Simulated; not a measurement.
The numbers below are computed, except where a source is named.
Ds I, configuration [Rn] 5f14 6d9 7s1 (a chosen configuration; the ground configuration is not known).

Level of theory: Dirac Kohn-Sham, BLYP, spin-unpolarised, spherical densities, point nucleus; open shells are shared between the two j in proportion to 2j + 1 (a radial shooting solver on a logarithmic mesh with Libxc functionals).

Energy parts (eV):
| part | energy |
|---|---|
| total | -1229858.48 |
| kinetic | 1757569.09 |
| electron-nucleus | -3409686.38 |
| Hartree | 440816.91 |
| exchange-correlation | -18558.10 |

Orbitals (lengths in bohr, moments of r in powers of bohr; <r^-3> diverges for s and p1/2):
orbital  occ.  eigenvalue (eV)  <r^-3>  small-component weight
1s1/2       2        -183501.9       -                1.99e-01
2s1/2       2        -36954.50       -                4.89e-02
2p1/2       2        -35767.04       -                4.90e-02
2p3/2       4        -25931.65   69070                3.74e-02
3s1/2       2        -9835.154       -                1.71e-02
3p1/2       2        -9310.112       -                1.71e-02
3p3/2       4        -6940.795   18600                1.36e-02
3d3/2       4        -6199.199    3367                1.35e-02
3d5/2       6        -5787.509    2276                1.28e-02
4s1/2       2        -2771.935       -                6.62e-03
4p1/2       2        -2526.755       -                6.50e-03
4p3/2       4        -1856.933    5403                5.17e-03
4d3/2       4        -1498.502   953.2                4.94e-03
4d5/2       6        -1388.921   621.6                4.66e-03
4f5/2       6        -917.8829   168.0                4.31e-03
4f7/2       8        -885.9034   152.7                4.20e-03
5s1/2       2        -699.7816       -                2.47e-03
5p1/2       2        -593.6372       -                2.35e-03
5p3/2       4        -404.9071    1514                1.81e-03
5d3/2       4        -256.8886   239.1                1.57e-03
5d5/2       6        -230.0747   152.5                1.46e-03
6s1/2       2        -118.2769       -                7.04e-04
6p1/2       2         -81.9093       -                6.03e-04
5f5/2       6         -57.5821   29.20                1.02e-03
5f7/2       8         -52.2302   25.98                9.81e-04
6p3/2       4         -45.1513   271.5                3.97e-04
7s1/2       1          -8.0883       -                8.93e-05
6d3/2     3.6          -7.1557   22.97                1.98e-04
6d5/2     5.4          -4.7561   12.84                1.63e-04

The highest occupied level is 6d5/2 at -4.756 eV. The density falls to 0.001 e/bohr^3 at r = 4.48 bohr. Summed over all electrons, <r^2> = 80.63 bohr^2, which gives a Langevin (diamagnetic) susceptibility term of -63.9 x 10^-6 cm^3/mol.

Timing: the calculation behind this took 2.7 s (wall time) on one thread (processor not recorded).
